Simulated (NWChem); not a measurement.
```csv
,SMILES,formula,geometry optimised at
A,[OH][Cd][F],CdHOF,PBE0/def2-SVP
B,[OH2]->[Cu][Cl],CuH2OCl,B3LYP/6-31G* (spherical d)
C,F[B](Cl)[GeH3],BGeH3ClF,PBE0/def2-SVP
D,[OH][InH2],InH3O,PBE0/def2-SVP
```

Q: Rank by dipole moment, lowest first, as NWChem gives it at B3LYP/def2-SVP; def2 core potentials past Kr. Flexible species stand in one conformer each, which need not be the lowest.

A: C (0.39 D), D (1.75 D), A (2.02 D), B (8.30 D)
